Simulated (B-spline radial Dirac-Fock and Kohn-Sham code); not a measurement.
# Form factor and incoherent scattering function of U

System: neutral uranium in the configuration [Rn] 5f5 6d1 (not the ground configuration).

These are calculated numbers from a radial finite-basis atomic code; the model is Dirac-Fock orbitals of the configuration average with a finite nucleus. f₀ is the Fourier transform of the spherical electron density, S the Waller-Hartree incoherent function, and s = sin θ/λ. The electron scattering factor follows from the Mott-Bethe formula f_e = 0.023934 Å⁻¹·(Z − f₀)/s².

```csv
s (Å⁻¹),f₀,S,f_e (Å)
0,92.000,0.000,–
0.07,88.889,3.697,15.197
0.09,87.353,5.141,13.731
0.11,85.684,6.561,12.494
0.14,83.001,8.598,10.989
0.17,80.197,10.501,9.775
0.21,76.437,12.870,8.446
0.26,71.935,15.689,7.104
0.32,67.029,18.923,5.836
0.39,62.024,22.370,4.717
0.48,56.497,26.262,3.688
0.59,50.718,30.539,2.838
0.73,44.525,35.523,2.132
0.9,38.449,40.903,1.582
1.1,32.808,46.205,1.171
1.36,26.983,51.502,0.841
1.68,21.485,56.614,0.598
2.06,17.164,61.774,0.422
2.54,14.147,67.290,0.289
3.13,11.815,72.461,0.196
3.86,9.263,76.762,0.133
4.75,6.853,80.245,0.090
5.85,5.268,83.207,0.061
```

f₀ starts at the number of electrons, 92, and has fallen to half at s ≈ 0.70 Å⁻¹. The sum of ⟨r²⟩ over the electrons is 111.0 bohr². It fixes the forward electron scattering factor, f_e(0) = (a₀/3)Σ⟨r²⟩ = 19.575 Å.
